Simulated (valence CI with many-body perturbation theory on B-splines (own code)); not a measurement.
## Fm XXX: magnetic and hyperfine properties of the levels

Computed by configuration interaction combined with many-body perturbation theory (CI+MBPT): three valence electrons over a frozen Dirac-Fock core [Xe] 4f14, radial functions for each j: 7 s, 7 p, 8 d, 6 f, 4 g, 1 h, with the one-electron correlation potential Σ1, the two-electron term Σ2, the three-electron term Σ3, Breit, model QED; selected CI, second order for the rest, scaled by the run's own slope (own B-spline code, finite nucleus).

No measured spectrum was set against this ion. As an estimate, large intervals hold to a few tenths of a per cent, small ones and those within an open d or f shell to about a per cent. The list stops below the first excitations out of the core.

A/g_I is the dipole constant over the nuclear g factor μ/I (μ in nuclear magnetons, uniformly magnetised nucleus), B/Q the quadrupole constant per barn. Both hold the static response of the core; the bare values leave it out. Large factors of s and p1/2 electrons are usually good to 5 to 10 %; those of open d and f shells near neutrality can be off by tens of per cent, and small factors of p3/2, d and f electrons come from cancelling terms and can be off by a factor of two or in sign, in half-filled shells by more. B is blank for J = 1/2, where it vanishes, and for nearly pure S terms. Energies count from the lowest level.

Levels are named by their leading jj configuration (3d3/2^4 stands for four electrons in 3d with j = 3/2), which in mixed levels can hold well under half, so a name can repeat and another be missing. Letters in brackets count levels of one name in rising energy.

```tsv
Level	E (eV)	g	A/g_I (MHz)	A/g_I bare	B/Q (MHz/b)	B/Q bare
(5d3/2^3) J=3/2	0.000	0.729	21900	20700	-15900	-14700
(5d3/2^2 5d5/2) J=5/2 [a]	17.001	1.060	10900	11500	-8710	-8150
(5d3/2^2 5d5/2) J=3/2	18.449	1.179	7590	9110	-2510	-2280
(5d3/2^2 5d5/2) J=7/2	19.766	1.044	12000	12700	5990	5260
(5d3/2^2 5d5/2) J=9/2	19.849	1.039	12400	13100	16300	14500
(5d3/2^2 5d5/2) J=1/2	19.861	1.820	-15100	-10100		
(5d3/2^2 5d5/2) J=5/2 [b]	25.728	1.243	5600	7510	25800	23300
(5d3/2 5d5/2^2) J=7/2 [a]	36.399	1.129	8060	9040	-2680	-2530
(5d3/2 5d5/2^2) J=9/2	37.731	1.138	8500	9680	3530	2910
(5d3/2 5d5/2^2) J=3/2 [a]	38.756	1.117	9810	11000	-14800	-13500
(5d3/2 5d5/2^2) J=1/2	39.509	1.511	-7630	-4900		
(5d3/2 5d5/2^2) J=5/2 [a]	39.762	1.308	787	2600	17900	16200
(5d3/2 5d5/2^2) J=11/2	40.243	1.088	10200	11000	31600	28700
(5d3/2 5d5/2^2) J=5/2 [b]	42.140	1.091	10900	11900	-6540	-5950
(5d3/2 5d5/2^2) J=7/2 [b]	42.311	1.090	10500	11500	6800	6380
(5d3/2 5d5/2^2) J=3/2 [b]	47.327	0.880	18800	18800	20600	18800
(5d5/2^3) J=9/2	57.059	1.169	6520	7710	1930	1800
(5d5/2^3) J=3/2	60.304	1.147	7020	8040	1110	1020
(5d5/2^3) J=5/2	63.016	1.173	6500	7730	1760	1640
```

The calculation behind this needed 45 s of wall time on one thread of Intel Xeon at 2.3 GHz. The host was shared, so the time is rough.
